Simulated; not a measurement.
`[CH3][Zn][CH2]Cl` and `[CH3][Zn][CH2]F` differ in one element.

PBE0-D4/def2-TZVP geometries, multiplicity 1. Each molecule was computed in one conformer, which needn't be the lowest.

Scalar relativity is left out up to krypton.

```
                                        property  `[CH3][Zn][CH2]Cl`
             HOMO energy (B3LYP/def2-TZVPP) / eV               -6.83
               HOMO energy (PBE/def2-TZVPP) / eV               -5.86
               LUMO energy (PBE/def2-TZVPP) / eV               -1.17
size of the dipole moment (B3LYP/def2-TZVPP) / D                2.11
              HOMO energy (PBE0/def2-TZVPP) / eV               -7.05
              LUMO energy (PBE0/def2-TZVPP) / eV               -0.39
```

Question: What does the change do to each property? (An estimate is asked.)

Answer: the program gave:
| property | `[CH3][Zn][CH2]F` | shift |
| --- | --- | --- |
| HOMO energy (B3LYP/def2-TZVPP) / eV | -6.89 | -0.06 |
| HOMO energy (PBE/def2-TZVPP) / eV | -5.84 | 0.02 |
| LUMO energy (PBE/def2-TZVPP) / eV | -1.16 | 0.01 |
| size of the dipole moment (B3LYP/def2-TZVPP) / D | 1.87 | -0.24 |
| HOMO energy (PBE0/def2-TZVPP) / eV | -7.09 | -0.04 |
| LUMO energy (PBE0/def2-TZVPP) / eV | -0.38 | 0.01 |

Dipoles are sizes alone; their direction can turn.

B3LYP here is the variant with VWN-RPA as its local correlation; programs differ in this.

Positive LUMOs are unbound, so they and the gaps depend on the basis.

Wall times of runs on species here (9 atoms): PBE0-D4/def2-TZVPP single point (2 runs), 1.7 to 5.5 s each; PBE0-D4/def2-TZVP relaxation (2 runs), 12 to 33 s each. They ran on 4 threads of Arm Neoverse N1 or Intel Xeon 6975P-C. The hosts were shared, so the times are rough. The program was a development build.
